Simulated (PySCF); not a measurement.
# $^{29}$Si chemical shifts

Relativity neglected, one averaged value for each set of equivalent atoms, in vacuum, a single conformation. Geometry from GFN2-xTB; NMR shieldings at PBE0/pcSseg-1/GIAO; PySCF.

Shieldings were converted by a linear fit to measured shifts: $^{29}$Si: δ = 279.94 − 0.822σ (rms 8.9 ppm, 72 shifts, 25.8 ppm with the 6 outliers that the fit left out vs TMS, solution or neat liquid). A few per cent of atoms miss by over 2 rms, more outside the fitted compound classes.

Q: Give the $^{29}$Si shifts of `N#C[C@@H]1CCO[SiH2]CC1`, `CC(C)OC(=O)OC[SiH3]`, `C=C(O[SiH2]O)OC(C)C`, `C[C@@H]1OCO[SiH2][C@H](C)O1`.

A: 
```tsv
compound	environment	δ (ppm)
N#C[C@@H]1CCO[SiH2]CC1	silicon bonded to C, O, 2 H, in a 7-membered ring	-20.9
CC(C)OC(=O)OC[SiH3]	silicon bonded to C, 3 H	-72.2
C=C(O[SiH2]O)OC(C)C	silicon bonded to 2 O, 2 H	-35.7
C[C@@H]1OCO[SiH2][C@H](C)O1	silicon bonded to C, O, 2 H, in a 7-membered ring	-18.3
```

Q: Order these by $^{29}$Si shift, lowest first.
A. CO[Si@H]1O[C@@H](C)[C@@H](C)O1
B. C[SiH2]C/C=C/OCC#N
C. COC(C)(C)[SiH2]C(=O)O
D. N#C[C@@H]1CCO[SiH2]CC1
E. Cc1coc(CC[SiH3])n1

A: E (-64.3 ppm, silicon bonded to C, 3 H), C (-51.9 ppm, silicon bonded to 2 C, 2 H), B (-43.5 ppm, silicon bonded to 2 C, 2 H), A (-34.0 ppm, silicon bonded to 3 O, H, in a 5-membered ring), D (-20.9 ppm, silicon bonded to C, O, 2 H, in a 7-membered ring).

Run times: 9 timed runs behind this (PBE0/pcSseg-1 NMR shielding; inputs of 20 to 21 atoms) took 33 s to 2.8 min of wall time each (median 42 s), on one thread of various Arm Neoverse and Intel Xeon processors. The hosts were shared with other jobs.
